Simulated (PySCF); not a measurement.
Compound: CH7Ge2NSi.
Numbering: `[N:1]#[C:2][GeH2:3][GeH2:4][SiH3:5]` (hydrogens: H6, H7 on Ge3; H8, H9 on Ge4; H10, H11, H12 on Si5)

Theory: PBE0-D3(BJ)/def2-SVP geometry optimisation, gas phase (PySCF 2.14.0).

Problem. List the bond lengths, angles and torsions at this level.

Solution. 
```csv
bond,length (Å),order
N1≡C2,1.160,triple
C2–Ge3,1.932,single
Ge3–Ge4,2.425,single
Ge4–Si5,2.382,single
"Ge3–H6, Ge3–H7",1.536,single
"Ge4–H8, Ge4–H9",1.540,single
"Si5–H10, Si5–H11, Si5–H12",1.493,single
```

Bonds in one row agree within 0.01 Å and their mean is given. Orders are formal, as drawn. A selection of angles:
```csv
angle,degrees
N1–C2–Ge3,176.4
C2–Ge3–Ge4,105.3
C2–Ge3–H6,106.1
Ge4–Ge3–H6,115.5
Ge4–Ge3–H7,113.0
H6–Ge3–H7,110.4
Ge3–Ge4–Si5,107.7
Ge3–Ge4–H8,108.1
Si5–Ge4–H8,111.9
H8–Ge4–H9,108.9
Ge4–Si5–H10,108.3
Ge4–Si5–H11,108.9
Ge4–Si5–H12,110.5
H10–Si5–H11,109.7
```

Dihedral angles: C2–Ge3–Ge4–Si5 52° (synclinal). The mirror-image conformer, all signs reversed, is as good.

Ge4 (germanium bonded to Ge, Si and 2 H) is tetrahedral (angles from 107.7° to 112.1°). Si5 (SiH3 silicon) is tetrahedral (angles from 108.3° to 110.5°). Ge3 (germanium bonded to C, Ge and 2 H) is distorted tetrahedral (angles from 105.3° to 115.5°).

Point group: C1 (no symmetry element, even within 0.4 Å). No PBE0-D3(BJ)/def2-SVP frequencies stand behind this structure, so it isn't proved a minimum. One conformer, not necessarily the lowest.

Timing: the PBE0-D3(BJ)/def2-SVP geometry optimisation behind this (12 atoms in its input) needed 1.8 min of wall time on one thread of AMD EPYC 7R43, with a peak memory of 0.64 GiB. The host was shared with other jobs.
